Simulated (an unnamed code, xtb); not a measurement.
One start, two levels: C2H8GaN (intended: SMILES C[N](C)[GaH2]), torsions set: H5-C1-N2-Ga4 = -120 deg, Ga4-N2-C3-H8 = 60 deg, C1-N2-Ga4-H11 = -120 deg.

```xyz
12

C     -0.9244    -0.9249     0.3099
N      0.4609    -0.5392     0.0645
C      0.5028     0.0067    -1.2944
Ga     0.9643     0.8600     1.3455
H     -1.0075    -1.9851     0.5645
H     -1.3214    -0.3230     1.1619
H     -1.5292    -0.7437    -0.6150
H      1.4950     0.3676    -1.5552
H     -0.2787     0.7944    -1.3717
H      0.2343    -0.8577    -1.9584
H      1.4234     2.2732     0.7373
H     -0.0194     1.0718     2.6110
```
Charge 0, spin multiplicity 1.

With GFN2-xTB as run in xtb the first stationary point (minimum) lies 19.8 kcal/mol below the start; the intended bonds are there; point group C2v.

Q: What does PBE0/def2-TZVP, restricted in the unnamed code give from the same start?

A: The same connectivity: the first stationary point (minimum) lies 30.6 kcal/mol below the start; the intended bonds are there; point group C2v.
Bonds (Å): C1–N2 1.440, C1–H5 1.100, C1–H6 1.092, C1–H7 1.100, N2–C3 1.440, N2–Ga4 1.822, C3–H8 1.092, C3–H9 1.100, C3–H10 1.100, Ga4–H11 1.562, Ga4–H12 1.562; angles (°): N2–C1–H5 111.6, N2–C1–H6 110.8, N2–C1–H7 111.6, H5–C1–H6 107.9, H5–C1–H7 107.0, H6–C1–H7 107.9, C1–N2–C3 112.8, C1–N2–Ga4 123.6, C3–N2–Ga4 123.6, N2–C3–H8 110.8, N2–C3–H9 111.6, N2–C3–H10 111.6, H8–C3–H9 107.9, H8–C3–H10 107.9 (the first ones only).  Bonds are judged by distance (1.2 times the sum of covalent radii, 1.32 for bridging hydrogen, 1.5 where pieces are held stiffly; atoms across a flat four-ring of two O, N, S or halogen bridges, and doubly bridged s-block atoms, are not joined).
